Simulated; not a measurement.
Ac3+, 86 electrons, occupied as [Xe] 4f14 5d9.75 6s2 6p6 7s0.25 (fractional occupations, a model configuration). All-electron calculation, scalar-relativistic Kohn-Sham, r2SCAN, spin-unpolarised, spherical densities, finite nucleus; meta-GGA in the generalised Kohn-Sham scheme; Fermi nuclear charge, rms radius 5.6697 fm. Program: a radial shooting solver on a logarithmic mesh with Libxc functionals.

X-ray form factor f0, the Fourier transform of the density (f0(0) = 86):

| sin(theta)/lambda (1/angstrom) | f0 (electrons) |
|---|---|
| 0.05 | 85.018 |
| 0.1 | 82.341 |
| 0.15 | 78.586 |
| 0.2 | 74.387 |
| 0.25 | 70.202 |
| 0.3 | 66.277 |
| 0.4 | 59.431 |
| 0.5 | 53.643 |
| 0.6 | 48.568 |
| 0.8 | 40.194 |
| 1 | 33.846 |
| 1.25 | 27.729 |
| 1.5 | 22.934 |
| 2 | 16.778 |

Cost: the calculation behind this took 0.18 s of wall time on one thread (processor not recorded).
